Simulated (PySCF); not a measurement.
C2H5ISSi.
Bonds: C1–C2 (double), C2–I3, C2–S4, S4–Si5. Hydrogens: H6, H7 on C1; H8, H9, H10 on Si5.

The calculation used PBE0-D3(BJ)/def2-SVP geometry optimisation, gas phase, def2 core potentials past Kr in PySCF.

Problem. What internal coordinates does the optimisation give?

Solution. 
| bond | length (Å) | order |
| --- | --- | --- |
| C1=C2 | 1.335 | double |
| C2–I3 | 2.122 | single |
| C2–S4 | 1.764 | single |
| S4–Si5 | 2.165 | single |
| C1–H6 | 1.092 | single |
| C1–H7 | 1.094 | single |
| Si5–H8, Si5–H9, Si5–H10 | 1.490 | single |

Bonds in one row agree within 0.01 Å and their mean is given. Orders are formal, as drawn. A selection of angles:
| angle | degrees |
| --- | --- |
| C2–C1–H6 | 121.9 |
| C2–C1–H7 | 119.5 |
| H6–C1–H7 | 118.6 |
| C1–C2–I3 | 119.6 |
| C1–C2–S4 | 121.9 |
| I3–C2–S4 | 118.3 |
| C2–S4–Si5 | 102.0 |
| S4–Si5–H8 | 112.2 |
| S4–Si5–H9 | 103.1 |
| S4–Si5–H10 | 110.1 |
| H8–Si5–H9 | 109.8 |
| H9–Si5–H10 | 111.0 |

Dihedral angles: C1–C2–S4–Si5 -129° (anticlinal). The mirror-image conformer, all signs reversed, is as good.

Si5 (SiH3 silicon) is distorted tetrahedral (angles from 103.1° to 112.2°).

Point group: C1 (no symmetry element, even within 0.4 Å). Stationary, but not proved a minimum. The numbers are those of one conformer.

Run time: the PBE0-D3(BJ)/def2-SVP geometry optimisation behind this (10 atoms in its input) took 45 s of wall time on one thread of Intel Xeon Platinum 8124M, with a peak memory of 0.51 GiB. The host was shared, so the time is rough.
